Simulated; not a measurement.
A set of 12 reactions (redistribution), with CCSD(T)/CBS values in kJ/mol:

| reaction | ΔE |
| --- | --- |
| `[F][Ti]([Cl])([Cl])[Cl]` + `C[Si]Br` → `[Cl][Ti]([Cl])([Cl])[Br]` + `C[Si]F` | -25.8 |
| `[SiH3][SiH2][GeH2][GeH2][SiH2][GeH3]` + `[SiH3]C1C=N1` → `[SiH3][SiH2][GeH2][GeH2][SiH2][SiH3]` + `[GeH3][CH]1C=N1` | 26.8 |
| `[GaH2][I]` + `[CH3][In]([Cl])[I]` → `[I][GaH][I]` + `[CH3][InH][Cl]` | 17.1 |
| `CS[SiH](O)S` + `CO[Si](F)(F)F` → `O[SiH](F)S` + `CO[Si](F)(F)SC` | 6.5 |
| `O[SiH2]CS` + `N[SiH](N)[SiH3]` → `[SiH3][SiH2]CS` + `N[SiH](N)O` | -31.1 |
| `CBS` + `BCC(C)=S` → `CBC(C)=S` + `BCS` | 109.0 |
| `[SiH3][GaH][Cl]` + `NBS` → `[NH2][GaH][SiH3]` + `SBCl` | 102.9 |
| `CN[SiH](O)O` + `CB(N)Cl` → `CN[SiH](C)O` + `NB(O)Cl` | 6.2 |
| `CNBCN` + `F[SiH2]C=S` → `CNBC=S` + `NC[SiH2]F` | -14.6 |
| `[OH][Ga]([Br])[Br]` + `CB(N)S` → `[NH2][Ga]([Br])[Br]` + `CB(O)S` | -4.6 |
| `C[CH2][AlH][CH2]C` + `CB(C)O` → `C[CH2][AlH][CH3]` + `CCB(C)O` | -11.8 |
| `[SiH3]O[SiH](Cl)O[SiH3]` + `BBCl` → `B[SiH](Cl)O[SiH3]` + `[SiH3]OBCl` | 6.3 |

Computed with an electronic-structure code on PBE0-D4/def2-TZVP structures; ΔE is electronic, products minus reactants. CBS: MP2 limit from def2 TZ/QZ plus the TZ coupled-cluster correction, frozen cores. This one scheme is used for every species. DFT in def2-TZVPP. B3LYP here is the variant with VWN-RPA as its local correlation; programs differ in this. def2 core potentials past Kr. For Br, Ga, Ge, I, In, Ti outer-core shells are correlated without core-valence functions, which leaves a few kJ/mol of doubt a bond. Scalar relativity is left out up to krypton. One conformer a species, not always the lowest. Close contacts that the SMILES don't draw, and that count in the energies: S···B 2.24 Å in `CBC(C)=S`.

Task: Give the mean, mean absolute and largest difference (level minus CCSD(T)/CBS, kJ/mol) for: r2SCAN-D4, PBE0-D4, B3LYP-D4, ωB97X-V, B2PLYP, r2SCAN, HF/def2-TZVPP, MP2/def2-TZVPP, SCS-MP2/def2-TZVPP, CCSD(T)/def2-TZVPP, HF/def2-QZVPP, SCS-MP2/def2-QZVPP, HF/CBS(def2), CCSD/CBS(def2). (Best estimate.)

Result: The calculation gave: 
```csv
level,mean,mean absolute,largest
r2SCAN-D4,0.6,4.2,17.6
PBE0-D4,0.3,5.4,19.1
B3LYP-D4,0.9,4.6,12.1
ωB97X-V,1.4,4.2,20.8
B2PLYP,0.3,2.0,6.4
r2SCAN,0.6,4.3,18.0
HF/def2-TZVPP,6.2,6.7,27.8
MP2/def2-TZVPP,-0.9,2.4,-12.1
SCS-MP2/def2-TZVPP,0.2,1.8,-5.3
CCSD(T)/def2-TZVPP,0.0,1.9,-5.4
HF/def2-QZVPP,6.4,6.8,27.5
SCS-MP2/def2-QZVPP,0.4,1.8,-8.5
HF/CBS(def2),6.4,6.8,27.4
CCSD/CBS(def2),1.5,1.7,6.9
```

The largest T1 diagnostic in the set is 0.024, for `[F][Ti]([Cl])([Cl])[Cl]` (customary mark 0.02).

CCSD(T)/CBS is a level of theory with its own doubt, and the functionals carry their triple-zeta basis error, so these figures describe this set and don't rank the functionals.

Wall times of runs on species here (4 to 20 atoms): PBE0-D4/def2-TZVPP single point (48 runs), 1.1 to 5.5 s each on 2 to 6 threads, plus one NVIDIA H100 GPU for 4 of the runs; wB97X-V/def2-TZVPP single point (48 runs), 2.4 to 13 s each on 2 to 6 threads, plus one NVIDIA H100 GPU for 4 of the runs; CCSD(T)/def2-QZVPP single point (5 runs), 11 s to 5.5 min each on 2 to 4 threads, plus one NVIDIA H100 GPU for 3 of the runs; PBE0-D4/def2-TZVP vibrational analysis (37 runs), 26 s to 5 min each on 2 to 4 threads. They ran on various AMD EPYC, Arm Neoverse and Intel Xeon processors (where recorded). Some hosts and some GPUs were shared, and the program was a development build.
